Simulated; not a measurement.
The gradient vanishes at this geometry of [GaFCl]+ (point group C∞v).

```xyz
3

Ga     0.1139     0.0000    -0.0044
F      1.8010     0.0000    -0.0698
Cl    -1.9148     0.0000     0.0741
```
Charge +1, spin multiplicity 1.

**Question.** Is this stationary point a minimum or a saddle point for PBE-D3(BJ)/def2-TZVP, restricted? Give the evidence from the Hessian.

**Answer.** Minimum. Modes (cm⁻¹): 138, 138, 473, 802. The finite-difference Hessian keeps the D3 coordination weights fixed.
